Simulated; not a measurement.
Input (CCSD(T)/def2-SVPD):

Input:
```yaml
crystal:
  periodic: [false, false, false]
  atoms:
    - {symbol: In, position_ang: [-0.00000000, -0.00000000, -0.30051582]}
    - {symbol: F, position_ang: [0.00000000, 0.00000000, 1.63614168]}
basis:
  gaussian:
    orbitals: def2-SVPD
total_charge: 1
magnetization: {spin_polarized: true, initial_magnetization: 1}
correlation: {method: ccsd_t, electrons: outside_noble_gas}
output: {forces: true}
```

Output:

```
Functional definition: HF
integrals: 0.04 GiB planned
647 factors; integrals over basis functions are off by at most 2.4e-4 eV
mean field: 0.15 GiB planned
mean field evaluation 1: about -7834.1610 eV, gradient 5.5e1 eV
mean field evaluation 2: about -7834.2292 eV, gradient 5.4e1 eV
mean field evaluation 4: about -7844.8840 eV, gradient 5.0e0 eV
mean field evaluation 8: about -7845.1682 eV, gradient 1.4e-1 eV
mean field evaluation 16: about -7830.0517 eV, gradient 6.5e1 eV
mean field evaluation 32: about -7843.0935 eV, gradient 1.2e-6 eV
mean field evaluation 64: about -7838.0805 eV, gradient 2.9e0 eV
mean field evaluation 96: about -7840.2121 eV, gradient 1.8e1 eV
mean field evaluation 128: about -7838.0657 eV, gradient 7.6e-2 eV
mean field evaluation 160: about -7830.8333 eV, gradient 2.6e1 eV
mean field evaluation 192: about -7838.1424 eV, gradient 1.6e0 eV
mean field evaluation 224: about -7838.1305 eV, gradient 1.0e-3 eV
mean field evaluation 256: about -7838.0645 eV, gradient 7.4e-2 eV
mean field evaluation 288: about -7837.6241 eV, gradient 1.2e0 eV
mean field evaluation 320: about -7836.9062 eV, gradient 6.5e0 eV
mean field evaluation 352: about -7836.7930 eV, gradient 6.1e0 eV
mean field evaluation 384: about -7841.8356 eV, gradient 2.0e1 eV
mean field evaluation 416: about -7842.7338 eV, gradient 1.0e1 eV
mean field -7845.16918110 eV, -288.3046497588 hartree, gradient 4.7e-6 eV, S^2 0.764783; 4 other end points of the search recorded, 0 dependent functions left out
determinant -7845.16918110 eV, -288.3046497588 hartree, with singles and doubles -7851.35496760 eV, -288.5319732197 hartree
determinant -7843.09345945 eV, -288.2283683951 hartree, with singles and doubles -7848.32586593 eV, -288.4206557866 hartree
10 core orbitals not correlated, not the lowest: weight in the atoms' cores, before any rotation towards them, 0.947 or more for the frozen orbitals, at most 0.046 for the correlated occupied ones
reference -7845.16918110 eV, -288.3046497588 hartree; 5, 4 occupied and 40, 41 virtual orbitals, 647 factors
densities: 0.18 GiB planned
second order -6.18901296 eV of doubles, -0.00000000 eV of singles
coupled cluster: 0.14 GiB planned
cycle   1  -6.17721587 eV  change   -1.2e-1 eV  update   2.6e-2
cycle   2  -6.20049811 eV  change   -2.3e-2 eV  update   7.1e-3
cycle   3  -6.19929276 eV  change    1.2e-3 eV  update   4.6e-3
cycle   4  -6.20115319 eV  change   -1.9e-3 eV  update   1.2e-3
cycle   5  -6.20115435 eV  change   -1.2e-6 eV  update   6.8e-4
cycle   6  -6.20128634 eV  change   -1.3e-4 eV  update   3.2e-4
cycle   7  -6.20129408 eV  change   -7.7e-6 eV  update   1.6e-4
cycle   8  -6.20131162 eV  change   -1.8e-5 eV  update   5.8e-5
cycle   9  -6.20130538 eV  change    6.2e-6 eV  update   2.4e-5
cycle  10  -6.20129883 eV  change    6.6e-6 eV  update   9.7e-6
cycle  11  -6.20129842 eV  change    4.1e-7 eV  update   3.5e-6
cycle  12  -6.20129761 eV  change    8.1e-7 eV  update   1.3e-6
perturbative correction -0.17278741 eV, -0.0063498202 hartree
the calculation of the forces begins
Total energy: -7851.54326612 eV, -288.5388930628 hartree
Atom 0 at    -0.000000    -0.000000    -0.300516 Å, force    -0.000000    -0.000000    -0.136438 eV/Å
Atom 1 at     0.000000     0.000000     1.636142 Å, force     0.000000     0.000000     0.136438 eV/Å
Dipole moment:    -0.000000    -0.000000    -0.920216 e Å
```
